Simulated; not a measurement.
Geometry (Å), basis def2-SVP:
```xyz
3

Si    -0.08498    -0.52288     0.02360
O     -0.03550     1.04350    -0.04212
H      1.47369    -1.02762     0.00653
```

Output of a run of the program:

```
WARN dft: RAYON_NUM_THREADS=1 ignored (pool sized by the plan → 1); use --threads N
Functional definition: PBE0
integrals: 0.01 GiB planned
347 factors; integrals over basis functions are off by at most 1.4e-3 eV
mean field: 0.08 GiB planned
mean field evaluation 1: about -9930.3091 eV, gradient 1.4e1 eV
mean field evaluation 2: about -9929.3541 eV, gradient 2.7e1 eV
mean field evaluation 4: about -9930.9142 eV, gradient 6.0e-1 eV
mean field evaluation 8: about -9930.9136 eV, gradient 6.4e-3 eV
mean field evaluation 16: about -9930.9136 eV, gradient 8.2e-6 eV
mean field -9930.91357776 eV, -364.9543425677 hartree, gradient 8.2e-6 eV, S^2 0.000000; 0 other end points of the search recorded, 0 dependent functions left out
reference -9930.91359580 eV, -364.9543432305 hartree; 12, 12 occupied and 25, 25 virtual orbitals, 347 factors
Total energy: -9930.91359580 eV, -364.9543432305 hartree
```

Task: Write an input that produces this run.

Result: One answer among several that fit: 
Input:
```yaml
crystal:
  periodic: [false, false, false]
  atoms:
    - {symbol: Si, position_ang: [-0.08497619, -0.52288476, 0.02360404]}
    - {symbol: O, position_ang: [-0.03550231, 1.04350028, -0.04212334]}
    - {symbol: H, position_ang: [1.47368503, -1.02761551, 0.00653007]}
basis:
  gaussian:
    orbitals: def2-SVP
hamiltonian:
  xc: {name: PBE0}
total_charge: -1
```
